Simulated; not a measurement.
Two structures of CH11NOSi, singlet, reached by relaxing down either side of one saddle point (PBE0-D4/def2-TZVP). Energies are electronic, without zero-point energy. Program: an electronic-structure code. Basis: def2-TZVPP and def2-QZVPP. Cores are frozen in the correlated methods. Extrapolation: Hartree–Fock as exp(−7.88 √X), correlation as X^−2.97. First:

```
15
angstrom
Si -0.8469 -0.5762 -1.3990
C 0.2911 -2.0301 -1.1398
H -0.1245 0.7195 -1.2559
H -1.9963 -0.5786 -0.4548
H -1.4139 -0.5914 -2.7795
H 0.0771 3.0955 1.6957
N 0.6301 2.3608 1.2723
H 0.2923 0.5483 1.6932
O 0.1653 -0.4198 1.7687
H 0.6951 -1.9861 -0.1271
H -0.2483 -2.9714 -1.2684
H 1.1148 -2.0113 -1.8571
H 1.6054 2.5849 1.4274
H 0.4651 2.3893 0.2728
H -0.7065 -0.5333 2.1513
```

Second:

Si1  (-1.206, 1.081, -1.433)
C2  (1.205, -2.028, 0.267)
H3  (-2.167, 2.171, -1.127)
H4  (-1.793, -0.239, -1.094)
H5  (-0.924, 1.104, -2.896)
H6  (-0.217, 0.903, 1.496)
N7  (0.178, 1.315, -0.413)
H8  (0.819, -1.434, 1.097)
O9  (-0.242, 0.553, 2.402)
H10  (1.414, -3.041, 0.610)
H11  (0.466, -2.071, -0.535)
H12  (2.131, -1.589, -0.109)
H13  (0.900, 0.607, -0.453)
H14  (0.607, 2.230, -0.419)
H15  (-1.172, 0.439, 2.607)
(Å)

(1) Which bonds change from the first to the second?

(2) Give the saddle point's structure and its height above each. (An estimate is asked for; the value comes from the calculation.)

T1 diagnostic: at most 0.011.

## Answers

(1) CH₆Si ([CH3][SiH3]) + H₂O + NH₃ → SiNH₅ ([NH2][SiH3]) + CH₄ + H₂O; bonds formed: Si1–N7, C2–H8, H6–O9; bonds broken: Si1–C2, H6–N7, H8–O9.

(2) The calculation gives: 237.5 kJ/mol above the first and 274.3 kJ/mol above the second (CCSD(T) at an estimated basis limit (MP2 extrapolated from triple and quadruple zeta, plus CCSD(T) − MP2 in triple zeta)).
| atom | x (Å) | y (Å) | z (Å) |
| --- | --- | --- | --- |
| Si1 | -0.7565 | 0.4033 | -1.0516 |
| C2 | 0.6129 | -1.4563 | -0.1460 |
| H3 | -1.4734 | 1.5936 | -1.6565 |
| H4 | -1.8710 | -0.2653 | -0.3459 |
| H5 | -0.1272 | -0.1931 | -2.2494 |
| H6 | 0.1217 | 1.0025 | 1.0723 |
| N7 | 0.3142 | 1.4533 | 0.0331 |
| H8 | 0.1484 | -0.6808 | 1.0335 |
| O9 | 0.0053 | -0.0147 | 1.9846 |
| H10 | 0.9883 | -2.1099 | 0.6567 |
| H11 | -0.0126 | -2.0995 | -0.7713 |
| H12 | 1.5018 | -1.1908 | -0.7308 |
| H13 | 1.3008 | 1.2985 | -0.1486 |
| H14 | 0.1072 | 2.4432 | -0.0453 |
| H15 | -0.8598 | -0.1840 | 2.3651 |

Labels in which every atom is bracketed show which atoms are joined, not bond orders.

For scale, one of the runs: CCSD(T)/def2-TZVPP, 289 basis functions, launched by `dft run in.yaml --threads 8 --pin off --events-out ev --progress --plain --max-ram 19148MiB`. Hardware: 8 CPU threads of an Arm Neoverse V2, shared host. Wall time 100 s; peak host memory 9.2 GiB.
